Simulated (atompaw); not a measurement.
# Pt: PAW (atompaw) pseudisation with LDA (PW92), scalar-relativistic reference atom.

| Property | Result |
| --- | --- |
| Element | Pt (Z = 78) |
| Generator | atompaw 4.2.0.5 |
| Type | PAW |
| Functional | LDA (PW92) |
| Relativity | scalar-relativistic |
| Frozen core | [Kr] 4d10 4f14 |
| Valence charge | 18 |
| Reference configuration | 5s2 5p6 5d9 6s0 6p1 |
| Partial waves | 5s (bound): rc 1.40 bohr; 6s (bound, empty): rc 2.40 bohr; 5p (bound): rc 2.05 bohr; 6p (bound): rc 2.40 bohr; 5d (bound): rc 2.40 bohr; 5d channel at 3.6 Ry: rc 2.40 bohr |
| Local potential | bessel scheme, radius 1.90 bohr |
| Core correction | smooth core density matched at 1.70 bohr |
| Augmentation charge | sinc compensation charge, radius 2.15 bohr; PAW radius 2.40 bohr; waves and projectors: custom rrkj vanderbiltortho |

All-electron outer shells of the reference configuration (LDA (PW92), scalar-relativistic, ld1.x):

```json
{"shell": "4d", "level (eV)": "-308.77", "outermost node (bohr)": "0.20", "outermost maximum (bohr)": "0.42"}
{"shell": "5s", "level (eV)": "-104.21", "outermost node (bohr)": "0.49", "outermost maximum (bohr)": "0.87"}
{"shell": "4f", "level (eV)": "-72.50", "outermost node (bohr)": "–", "outermost maximum (bohr)": "0.38"}
{"shell": "5p", "level (eV)": "-58.32", "outermost node (bohr)": "0.53", "outermost maximum (bohr)": "0.98"}
{"shell": "5d", "level (eV)": "-8.30", "outermost node (bohr)": "0.57", "outermost maximum (bohr)": "1.26"}
{"shell": "6s", "level (eV)": "-7.42", "outermost node (bohr)": "1.14", "outermost maximum (bohr)": "2.32"}
{"shell": "6p", "level (eV)": "-2.02", "outermost node (bohr)": "1.36", "outermost maximum (bohr)": "3.38"}
```

What the tests gave:

| Quantity | Value |
| --- | --- |
| Cutoffs needed | 30 Ry and 50 Ry (the cutoffs (Ry, on a coarse ladder) from which the occupation-weighted sum of valence levels, in a spherical-Bessel basis at the reference potential, stays within 10 and 1 mRy of its value at 400 Ry) |
| Ghost test | no extra level below or beside the all-electron valence levels (s, p, d, f tested) (spherical-Bessel basis up to 400 Ry, 20 bohr box) |
| Lowest eigenvalue of the overlap operator | 0.34 (s channel) |
| Overlap eigenvalues printed by atompaw (projector basis) | 0.176, 1.16, 1.24, 11.5, 60.1, 150 |
| Share of each valence orbital outside the PAW sphere | 5s 0 %, 6s 62 %, 5p 1 %, 6p 90 %, 5d 15 % |

Generation and tests took about 19 s on one core of a shared server CPU.
